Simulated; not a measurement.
Results of a calculation; reference values are marked as such.
Species: Er+. Configuration: [Kr] 4d10 4f12 5s1 5p6 6s1 5f1 (not the ground configuration). Code: a radial shooting solver on a logarithmic mesh with Libxc functionals. Model: Dirac Kohn-Sham, LDA (Slater exchange, Perdew-Wang correlation), spin-unpolarised, spherical densities, finite nucleus; open shells fill j = l - 1/2 first; Fermi nuclear charge, rms radius 5.2516 fm.

X-ray form factor f0, the Fourier transform of the density (f0(0) = 67):

| sin(theta)/lambda (1/angstrom) | f0 (electrons) |
|---|---|
| 0.05 | 65.436 |
| 0.1 | 63.012 |
| 0.15 | 60.118 |
| 0.2 | 56.857 |
| 0.25 | 53.494 |
| 0.3 | 50.182 |
| 0.4 | 44.069 |
| 0.5 | 38.854 |
| 0.6 | 34.458 |
| 0.8 | 27.528 |
| 1 | 22.586 |
| 1.25 | 18.598 |
| 1.5 | 16.108 |
| 2 | 12.605 |

Cost: the run behind this took 0.25 s on one thread of Arm Neoverse N1. The host was shared with other jobs.
